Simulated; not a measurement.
Problem. All-electron atom: the uranium ion U3+ in [Rn] 5f1 7p2 (not the ground configuration). Calculated with a radial shooting solver on a logarithmic mesh with Libxc functionals: Dirac Kohn-Sham, PBEsol, spin-unpolarised, spherical densities, finite nucleus; open shells fill j = l - 1/2 first; Fermi nuclear charge, rms radius 5.8571 fm.

Spin-orbit splittings of the eigenvalues, e(l+1/2) - e(l-1/2), with zeta = 2 splitting/(2l+1) and mean radii in bohr:

| shell | occ. | splitting (eV) | zeta (eV) | <r> j=l-1/2 | <r> j=l+1/2 |
|---|---|---|---|---|---|
| 2p | 6 | 3825 | 2550 | 0.04577 | 0.05600 |
| 3p | 6 | 881.0 | 587.4 | 0.1383 | 0.1567 |
| 3d | 10 | 178.9 | 71.55 | 0.1351 | 0.1405 |
| 4p | 6 | 229.8 | 153.2 | 0.3184 | 0.3549 |
| 4d | 10 | 42.30 | 16.92 | 0.3517 | 0.3626 |
| 4f | 14 | 11.02 | 3.150 | 0.3520 | 0.3574 |
| 5p | 6 | 54.73 | 36.49 | 0.6935 | 0.7716 |
| 5d | 10 | ? | ? | 0.8614 | 0.8885 |
| 5f | 1 | 1.052 | 0.3007 | 1.270 | 1.293 |
| 6p | 6 | 10.48 | 6.988 | 1.564 | 1.752 |
| 7p | 2 | 2.169 | 1.446 | 3.461 | 3.776 |

Estimate the 5d splitting.

Solution. 8.217 eV (zeta = 3.287 eV).

The calculation behind this needed 0.22 s on one thread (processor not recorded).
